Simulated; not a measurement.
Np, configuration [Rn] 5f4 6d1 7s2.

Calculated with a radial shooting solver on a logarithmic mesh with Libxc functionals: scalar-relativistic Kohn-Sham, r2SCAN, spin-polarised, spherical densities, finite nucleus; open shells are filled with parallel spins first (spin-orbit coupling, left out, can overturn this in heavy ions); meta-GGA in the generalised Kohn-Sham scheme; Fermi nuclear charge, rms radius 5.7436 fm.

Energy parts (hartree):
total: -28751.7938
kinetic: 33923.0188
electron-nucleus: -72875.4647
Hartree: 10682.0874
exchange-correlation: -481.4352

Orbitals (lengths in bohr, moments of r in powers of bohr; r(max) is where P^2 peaks):
\begin{tabular}{lrrr}
orbital & occ. & eigenvalue (hartree) & r(max) \\ \hline
1s down & 1 & -4378.979 & 0.007970 \\
1s up & 1 & -4378.979 & 0.007970 \\
2s up & 1 & -823.5846 & 0.04750 \\
2s down & 1 & -823.5842 & 0.04750 \\
2p up & 3 & -681.9812 & 0.04070 \\
2p down & 3 & -681.9808 & 0.04070 \\
3s up & 1 & -209.2863 & 0.1345 \\
3s down & 1 & -209.2665 & 0.1344 \\
3p up & 3 & -169.9393 & 0.1375 \\
3p down & 3 & -169.9186 & 0.1374 \\
3d up & 5 & -136.1877 & 0.1126 \\
3d down & 5 & -136.1718 & 0.1126 \\
4s up & 1 & -54.03185 & 0.2993 \\
4s down & 1 & -54.02182 & 0.2994 \\
4p up & 3 & -41.13585 & 0.3202 \\
4p down & 3 & -41.12913 & 0.3202 \\
4d up & 5 & -28.25697 & 0.3233 \\
4d down & 5 & -28.24875 & 0.3233 \\
4f up & 7 & -14.70449 & 0.2810 \\
4f down & 7 & -14.68743 & 0.2811 \\
5s up & 1 & -12.15450 & 0.6224 \\
5s down & 1 & -12.09448 & 0.6212 \\
5p up & 3 & -8.16973 & 0.6910 \\
5p down & 3 & -8.08491 & 0.6893 \\
5d up & 5 & -3.96200 & 0.7791 \\
5d down & 5 & -3.85347 & 0.7769 \\
6s up & 1 & -1.91561 & 1.321 \\
6s down & 1 & -1.81329 & 1.326 \\
6p up & 3 & -0.94332 & 1.575 \\
6p down & 3 & -0.86040 & 1.583 \\
5f up & 4 & -0.19248 & 1.018 \\
7s up & 1 & -0.17178 & 3.391 \\
7s down & 1 & -0.14322 & 3.623 \\
6d up & 1 & -0.09985 & 2.311 \\
5f down & 0 & -0.07710 & 1.016 \\
6d down & 0 & -0.04811 & 2.403 \\
\end{tabular}

The highest occupied level is 6d up at -2.717 eV. Spin moment in Bohr magnetons: 5. The electron density at the nucleus is 7.464e+06 e/bohr^3 (large components only). For comparison, the ionisation energy in NIST's Atomic Spectra Database is 6.266 eV (measured). In exact Kohn-Sham theory the highest level is minus the ionisation energy, but local and semilocal functionals leave it too shallow, through self-interaction and a potential that decays too fast; potentials with the right tail come closer. The spin density at the nucleus is 21.68 e/bohr^3 (1s 0.27, 2s -1.08, 3s -13.92, 4s 18.66, 5s -63.35, 6s 43.59, 7s 37.52). Summed over all electrons, <r^2> = 103.3 bohr^2, which gives a Langevin (diamagnetic) susceptibility term of -81.8 x 10^-6 cm^3/mol. The density falls to 0.001 e/bohr^3 at r = 5.35 bohr.

The run behind this took 0.41 s on one thread (processor not recorded).
